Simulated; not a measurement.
Results of a calculation; reference values are marked as such.
Ionisation ladder of nobelium, from No24+ to No45+. Each ion is in the ground configuration listed by NIST, and IE = E(next ion) - E(this ion). Code: a radial shooting solver on a logarithmic mesh with Libxc functionals. Model: scalar-relativistic Kohn-Sham, SCAN, spin-polarised, spherical densities, finite nucleus; open shells are filled with parallel spins first (spin-orbit coupling, left out, can overturn this in heavy ions); meta-GGA in the generalised Kohn-Sham scheme; Fermi nuclear charge, rms radius 5.9 fm (estimated from 0.836 A^(1/3) + 0.57 fm).

species	configuration	E (hartree)	IE, Delta-SCF (eV)	-e(HOMO) (eV)	HOMO	<r> HOMO (bohr)	IE, NIST (eV)	kind	error (eV)
No24+	[Xe] 4f14 5d10	-36344.7975	711.89	695.92	5d	0.653	701	theory	+10.9
No25+	[Xe] 4f14 5d9	-36318.6362	745.16	729.09	5d down	0.648	734	theory	+11.2
No26+	[Xe] 4f14 5d8	-36291.2521	778.65	762.50	5d down	0.643	768	theory	+10.6
No27+	[Xe] 4f14 5d7	-36262.6373	812.34	796.11	5d down	0.638	805	theory	+7.3
No28+	[Xe] 4f14 5d6	-36232.7844	846.06	829.89	5d down	0.632	840	theory	+6.1
No29+	[Xe] 4f14 5d5	-36201.6922	892.66	875.79	5d up	0.628	875	theory	+17.7
No30+	[Xe] 4f14 5d4	-36168.8874	927.95	910.99	5d up	0.623	934	theory	-6.0
No31+	[Xe] 4f14 5d3	-36134.7858	963.42	946.40	5d up	0.618	969	theory	-5.6
No32+	[Xe] 4f14 5d2	-36099.3807	999.08	982.00	5d up	0.614	1010	theory	-10.9
No33+	[Xe] 4f14 5d1	-36062.6651	1034.8	1017.7	5d up	0.609	1045	theory	-10.2
No34+	[Xe] 4f14	-36024.6363	1255.8	1238.1	5p	0.565	1220	theory	+35.8
No35+	[Kr] 4d10 4f14 5s2 5p5	-35978.4864	1294.1	1275.7	5p down	0.562	1260	theory	+34.1
No36+	[Kr] 4d10 4f14 5s2 5p4	-35930.9299	1332.1	1315.2	5p down	0.558	1300	theory	+32.1
No37+	[Kr] 4d10 4f14 5s2 5p3	-35881.9770	1382.6	1364.5	5p up	0.556	1350	theory	+32.6
No38+	[Kr] 4d10 4f14 5s2 5p2	-35831.1663	1421.7	1403.0	5p up	0.553	1500	theory	-78.3
No39+	[Kr] 4d10 4f14 5s2 5p1	-35778.9189	1460.6	1443.3	5p up	0.549	1550	theory	-89.4
No40+	[Kr] 4d10 4f14 5s2	-35725.2419	1703.9	1685.4	5s	0.502	1680	theory	+23.9
No41+	[Kr] 4d10 4f14 5s1	-35662.6241	1751.4	1732.8	5s up	0.499	1730	theory	+21.4
No42+	[Kr] 4d10 4f14	-35598.2608	2092.5	2055.4	4f	0.281	1920	theory	+172.5
No43+	[Kr] 4d10 4f13	-35521.3646	2169.0	2131.5	4f down	0.279	2010	theory	+159.0
No44+	[Kr] 4d10 4f12	-35441.6552	2246.4	2208.6	4f down	0.276	2110	theory	+136.4
No45+	[Kr] 4d10 4f11	-35359.1012	2324.6	2286.4	4f down	0.274	2200	theory	+124.6

Reference values: NIST Atomic Spectra Database (exp. = measured, semi-emp. = semi-empirical, theory = theoretical value adopted there). The ionisation energy per charge of the ion left behind rises most, in proportion, at No34+ ([Xe] 4f14), from 30.436 to 35.880 eV. Open shells are spherical and high-spin; term and fine-structure splittings are not resolved. Spin-orbit splitting is averaged out at the scalar-relativistic level.

Time and hardware: 23 timed runs behind this took 0.21 to 0.29 s of wall time each (median 0.26 s), on one thread (processor not recorded).
